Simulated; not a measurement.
Results of a calculation; reference values are marked as such.
Question: Ionisation of neutral seaborgium, [Rn] 5f14 6d4 7s2, to Sg+, [Rn] 5f14 6d3 7s2, under several functionals. Dirac Kohn-Sham, spin-unpolarised, spherical densities, finite nucleus; open shells fill j = l - 1/2 first; a radial shooting solver on a logarithmic mesh with Libxc functionals. Known Delta-SCF values: HCTH/407 8.248 eV; BP86 8.211 eV; BLYP 7.932 eV. What does Wu-Cohen GGA give, and what is its highest occupied eigenvalue?

Answer: 8.120 eV by Delta-SCF; the 6d3/2 eigenvalue is -4.034 eV. NIST: 7.8 eV (semi-empirical).

Beside tabulated values, note that spin-unpolarised runs miss the spin-polarisation part of the exchange energy of open shells.

Run times: 12 timed runs behind this needed 0.2 to 0.23 s of wall time each (median 0.21 s), on one thread (processor not recorded).
